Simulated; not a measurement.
Program: an electronic-structure code.

input.yaml

```yaml
crystal:
  periodic: [false, false, false]
  atoms:
    - { symbol: Hf, position_ang: [-0.011745, -0.175028, 0.232819] }
    - { symbol: "N", position_ang: [0.245299, 0.416446, 2.168129] }
    - { symbol: H, position_ang: [-0.415968, 0.97727, 2.718016] }
    - { symbol: H, position_ang: [1.031469, 0.168045, 2.77929] }
    - { symbol: O, position_ang: [1.740684, -0.761052, -0.417962] }
    - { symbol: Si, position_ang: [3.148823, -1.348623, -1.115609] }
    - { symbol: H, position_ang: [2.821804, -2.460151, -2.075618] }
    - { symbol: H, position_ang: [3.855294, -0.24499, -1.854197] }
    - { symbol: H, position_ang: [4.056211, -1.882085, -0.039896] }
    - { symbol: F, position_ang: [-0.779597, 1.305117, -0.748027] }
    - { symbol: O, position_ang: [-1.293621, -1.663398, 0.155891] }
    - { symbol: Si, position_ang: [-2.340059, -2.958828, 0.315385] }
    - { symbol: H, position_ang: [-2.441335, -3.372344, 1.760249] }
    - { symbol: H, position_ang: [-3.709099, -2.578013, -0.180441] }
    - { symbol: H, position_ang: [-1.83536, -4.126663, -0.489429] }
magnetization:
  spin_polarized: true
  initial_magnetization: 1
basis:
  gaussian: { orbitals: def2-SVP }
hamiltonian:
  xc: pbe
md:
  timestep: 1.0
  n_steps: 25
  ensemble: nvt_langevin
  temperature: 1000.0
  initial_velocities: maxwell_boltzmann
  seed: 367570
  friction: 1.0
```

Command:

```bash
$ dft run input.yaml --threads 4 --pin off --max-ram 5120MiB --backend cpu --events-out ev --progress --plain --runs-dir out
```

Problem. Does this input run?

Solution. The program refused the input.

```
Error: a molecule whose nuclei and cores have a total charge of 80 cannot have a net charge of 0 together with 1 unpaired electrons
```

The PBE/def2-SVP dynamics run behind this (15 atoms in its input) lasted 0.03 s of wall time on 4 threads of Arm Neoverse V1. The host was shared with other jobs. The program was a development build.
